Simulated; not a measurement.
C₄H₁₂AsCu⁺, that is Cu(AsMe3)Me with one electron fewer. Charge 1, multiplicity 2. Geometry PBE-D4/def2-SVP; atoms count from 1.

```tsv
atom	x (Å)	y (Å)	z (Å)
Cu1	-0.1731	-0.3247	1.8167
As2	0.0486	0.0925	-0.5167
C3	1.2594	-1.1279	-1.4350
C4	-1.6204	-0.0410	-1.5144
C5	0.7301	1.8662	-0.9502
H6	1.2990	-0.8589	-2.5087
H7	0.8929	-2.1662	-1.3251
H8	2.2710	-1.0481	-0.9940
H9	-2.0367	-1.0604	-1.4058
H10	-2.3470	0.6951	-1.1216
H11	-1.4205	0.1674	-2.5838
H12	0.0444	2.6355	-0.5472
H13	1.7327	1.9980	-0.5012
H14	0.7987	1.9687	-2.0509
C15	-0.3534	-0.6680	3.7362
H16	-1.1834	0.0091	4.0196
H17	0.6467	-0.3867	4.1211
H18	-0.5889	-1.7504	3.7609
```

Estimate the Mulliken populations from the PBE0/def2-TZVP orbitals of the program.


| atom | charge (e) | spin (α − β) | d electrons |
| --- | --- | --- | --- |
| Cu1 | 0.00 | 0.39 | 9.79 |
| As2 | 0.47 | 0.01 | – |
| C3 | -0.44 | 0.00 | – |
| C4 | -0.44 | 0.00 | – |
| C5 | -0.44 | 0.00 | – |
| H6 | 0.18 | 0.00 | – |
| H7 | 0.18 | 0.00 | – |
| H8 | 0.18 | 0.00 | – |
| H9 | 0.18 | 0.00 | – |
| H10 | 0.18 | 0.00 | – |
| H11 | 0.18 | 0.00 | – |
| H12 | 0.18 | 0.00 | – |
| H13 | 0.18 | 0.00 | – |
| H14 | 0.18 | 0.00 | – |
| C15 | -0.30 | 0.64 | – |
| H16 | 0.19 | -0.02 | – |
| H17 | 0.19 | -0.02 | – |
| H18 | 0.19 | -0.02 | – |
Mulliken values depend strongly on the basis.

Where does the spin sit?

Summed by element: Cu 0.39, As 0.01, C 0.65, H -0.05, of 1 unpaired in all. Largest on single atoms: C15 0.64, Cu1 0.39, H17 -0.02.

And the Mayer bond orders between heavy atoms (over 0.3)?

Cu1–As2 0.88 (2.38 Å); Cu1–C15 0.70 (1.96 Å); As2–C3 0.99 (1.95 Å); As2–C4 0.99 (1.95 Å); As2–C5 0.99 (1.95 Å).
